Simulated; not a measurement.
Results of a calculation; reference values are marked as such.
Species: Ga2+. Configuration: [Ne] 3s2 3p5 3d10 4s2 (not the ground configuration). Level of theory: scalar-relativistic Kohn-Sham, PBE, spin-unpolarised, spherical densities, finite nucleus; Fermi nuclear charge, rms radius 3.9973 fm (a radial shooting solver on a logarithmic mesh with Libxc functionals).

Unscreened Slater integrals over Kohn-Sham orbitals (cm^-1).

F0(4s,4s): 99668
F0(4s,3d): 126180
G2(4s,3d): 12831
F0(4s,3p): 127770
G1(4s,3p): 8251.2
F0(4s,3s): 128170
G0(4s,3s): 6014.4
F0(3d,3d): 268110
F2(3d,3d): 125270
F4(3d,3d): 78181
F0(3d,3p): 280170
F2(3d,3p): 133100
G1(3d,3p): 163330
G3(3d,3p): 99860
F0(3d,3s): 284620
G2(3d,3s): 124280
F0(3p,3p): 295580
F2(3p,3p): 147860
F0(3p,3s): 300300
G1(3p,3s): 198700
F0(3s,3s): 305480

Derived for the open shells (J is the average intra-shell exchange parameter used in DFT+U). 3p: J = F2/5 = 29570 cm^-1.

Time and hardware: the calculation behind this needed 0.14 s of wall time on one thread (processor not recorded).
